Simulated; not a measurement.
## Molecular dynamics of Si$_{24}$H$_{7}$F

The input (input.yaml):

```yaml
crystal:
  lattice:
    - [11.518769, 0.0, 0.0]
    - [3.83959, 6.650365, 0.0]
    - [0.0, 0.0, 20.418765]
  atoms:
    - { symbol: H, position: [0.1111111, 0.1666667, 0.0489746] }
    - { symbol: H, position: [0.4444444, 0.1666667, 0.0489746] }
    - { symbol: H, position: [0.7777778, 0.1666667, 0.0489746] }
    - { symbol: H, position: [0.1111111, 0.6666667, 0.0489746] }
    - { symbol: H, position: [0.4444444, 0.6666667, 0.0489746] }
    - { symbol: H, position: [0.7777778, 0.6666667, 0.0489746] }
    - { symbol: Si, position: [0.1111111, 0.1666667, 0.1224364] }
    - { symbol: Si, position: [0.4444444, 0.1666667, 0.1224364] }
    - { symbol: Si, position: [0.7777778, 0.1666667, 0.1224364] }
    - { symbol: Si, position: [0.1111111, 0.6666667, 0.1224364] }
    - { symbol: Si, position: [0.4444444, 0.6666667, 0.1224364] }
    - { symbol: Si, position: [0.7777778, 0.6666667, 0.1224364] }
    - { symbol: Si, position: [-0.1111111, 0.3333333, 0.1608204] }
    - { symbol: Si, position: [0.2222222, 0.3333333, 0.1608204] }
    - { symbol: Si, position: [0.5555556, 0.3333333, 0.1608204] }
    - { symbol: Si, position: [-0.1111111, 0.8333333, 0.1608204] }
    - { symbol: Si, position: [0.2222222, 0.8333333, 0.1608204] }
    - { symbol: Si, position: [0.5555556, 0.8333333, 0.1608204] }
    - { symbol: Si, position: [-0.1111111, 0.3333333, 0.2759722] }
    - { symbol: Si, position: [0.2222222, 0.3333333, 0.2759722] }
    - { symbol: Si, position: [0.5555556, 0.3333333, 0.2759722] }
    - { symbol: Si, position: [-0.1111111, 0.8333333, 0.2759722] }
    - { symbol: Si, position: [0.2222222, 0.8333333, 0.2759722] }
    - { symbol: Si, position: [0.5555556, 0.8333333, 0.2759722] }
    - { symbol: Si, position: [0.0, 0.0, 0.3143562] }
    - { symbol: Si, position: [0.3333333, 0.0, 0.3143562] }
    - { symbol: Si, position: [0.6666667, 0.0, 0.3143562] }
    - { symbol: Si, position: [0.0, 0.5, 0.3143562] }
    - { symbol: Si, position: [0.3333333, 0.5, 0.3143562] }
    - { symbol: Si, position: [0.6666667, 0.5, 0.3143562] }
    - { symbol: F, position: [0.8418994, -0.0233342, 0.5038983] }
    - { symbol: H, position: [0.8603529, -0.1452363, 0.5234882] }
basis:
  ecutwfc: 150.0
kpoints:
  mp_grid: { grid: [1, 2, 1] }
hamiltonian:
  xc: pbe
  pseudopotentials: { kind: paw, paw: { folder: soft_1 } }
scf:
  occupations: { method: fermi_dirac, width: 0.05 }
  lower_state_search: "off"
  max_iter: 62
md:
  timestep: 0.75
  n_steps: 200
  ensemble: nve
  initial_velocities: zero
  seed: 838236
  initial_site_velocities:
    - { site: 30, velocity: [0.0, 0.0, -0.009821] }
    - { site: 31, velocity: [0.0, 0.0, -0.009821] }
  constraints: [{ sites: [0, 1, 2, 3, 4, 5, 6, 7, 8, 9, 10, 11] }]
```

Launched with:

```bash
$ dft run input.yaml --threads 2 --pin off --max-ram 5120MiB --backend cpu --events-out ev --progress --plain --runs-dir out
```

It starts from an unrelaxed structure (largest force component 2.19 eV/Å).

Output, in part (step lines):

```
md step     0: t =     0.00 fs  T =    38.7 K  F+E_penalty+E_count = -16133.62254482 eV  E_kin = 0.099998 eV  conserved = -16133.52254731 eV  (15 SCF iters)
md step     1: t =     0.75 fs  T =    44.7 K  F+E_penalty+E_count = -16133.63993808 eV  E_kin = 0.115473 eV  conserved = -16133.52446541 eV  (8 SCF iters)
md step     2: t =     1.50 fs  T =    52.4 K  F+E_penalty+E_count = -16133.66314299 eV  E_kin = 0.135588 eV  conserved = -16133.52755504 eV  (9 SCF iters)
md step     3: t =     2.25 fs  T =    48.4 K  F+E_penalty+E_count = -16133.65090443 eV  E_kin = 0.125043 eV  conserved = -16133.52586106 eV  (11 SCF iters)
md step     4: t =     3.00 fs  T =    41.8 K  F+E_penalty+E_count = -16133.63001668 eV  E_kin = 0.108075 eV  conserved = -16133.52194159 eV  (9 SCF iters)
md step     5: t =     3.75 fs  T =    49.0 K  F+E_penalty+E_count = -16133.65153151 eV  E_kin = 0.126641 eV  conserved = -16133.52489043 eV  (5 SCF iters)
md step     6: t =     4.50 fs  T =    57.9 K  F+E_penalty+E_count = -16133.67743163 eV  E_kin = 0.149682 eV  conserved = -16133.52774940 eV  (3 SCF iters)
md step     7: t =     5.25 fs  T =    54.5 K  F+E_penalty+E_count = -16133.66617399 eV  E_kin = 0.140998 eV  conserved = -16133.52517611 eV  (4 SCF iters)
[... lines left out ...]
```

The steps, from the saved trajectory:

```tsv
time (fs)	T (K)	potential energy less start (eV)	conserved less start (meV/atom)
0.0	39	0.000	0.00
4.5	58	-0.055	-0.16
9.0	61	-0.059	0.01
13.5	93	-0.144	-0.13
18.0	104	-0.171	-0.03
22.5	126	-0.229	-0.13
27.0	126	-0.228	-0.08
31.5	120	-0.213	-0.06
36.0	115	-0.201	-0.09
40.5	104	-0.170	-0.03
45.0	110	-0.188	-0.16
49.5	99	-0.156	-0.01
54.0	117	-0.207	-0.15
58.5	111	-0.187	0.01
63.0	127	-0.233	-0.13
67.5	121	-0.215	-0.03
72.0	130	-0.240	-0.11
76.5	134	-0.250	-0.11
81.0	137	-0.255	-0.02
85.5	164	-0.329	-0.14
90.0	177	-0.359	0.00
94.5	210	-0.445	-0.09
99.0	231	-0.501	-0.09
103.5	235	-0.508	0.00
108.0	233	-0.504	-0.07
112.5	224	-0.482	-0.11
117.0	206	-0.434	-0.01
121.5	214	-0.456	-0.05
126.0	243	-0.531	-0.12
130.5	270	-0.599	-0.07
135.0	287	-0.643	-0.03
139.5	305	-0.690	-0.05
144.0	318	-0.726	-0.08
148.5	334	-0.767	-0.10
```

The run went to its last step. The conserved energy stayed within 0.17 meV per atom of its start (net change -0.025 meV per atom), so the integration is sound. A run of 0.15 ps of so small a system gives no equilibrium averages. The plane-wave cutoff is below what these datasets need, so energies and pressures aren't converged. Limits of this set-up: coarse k mesh, thin slab, slab without dipole correction, no dispersion correction for a molecule that may bind weakly.

Mean squared displacements from the first frame to the last: H 0.94 Å², Si 0.05 Å², F 3.40 Å².

Last frame:

```xyz
32
Lattice="11.5188 0.0000 0.0000 3.8396 6.6504 0.0000 0.0000 0.0000 20.4188" Properties=species:S:1:pos:R:3
H 1.920 1.108 1.000
H 5.759 1.108 1.000
H 9.599 1.108 1.000
H 3.840 4.434 1.000
H 7.679 4.434 1.000
H 11.519 4.434 1.000
Si 1.920 1.108 2.500
Si 5.759 1.108 2.500
Si 9.599 1.108 2.500
Si 3.840 4.434 2.500
Si 7.679 4.434 2.500
Si 11.519 4.434 2.500
Si -0.012 2.205 3.259
Si 3.852 2.209 3.255
Si 7.678 2.226 3.233
Si 1.923 5.546 3.224
Si 5.755 5.543 3.227
Si 9.590 5.533 3.255
Si 0.147 2.393 5.643
Si 3.749 2.363 5.615
Si 7.708 2.135 5.555
Si 1.834 5.515 5.522
Si 5.814 5.606 5.597
Si 9.735 5.674 5.625
Si -0.052 0.086 5.809
Si 3.920 0.112 6.102
Si 7.725 0.045 6.633
Si 1.968 3.455 6.745
Si 5.791 3.349 6.096
Si 9.617 3.391 6.035
F 9.642 -0.184 8.447
H 8.776 -0.549 8.230
```

Run time: 4.9 min on 2 threads of Arm Neoverse V2, with other jobs on the host, peak memory 0.62 GiB.
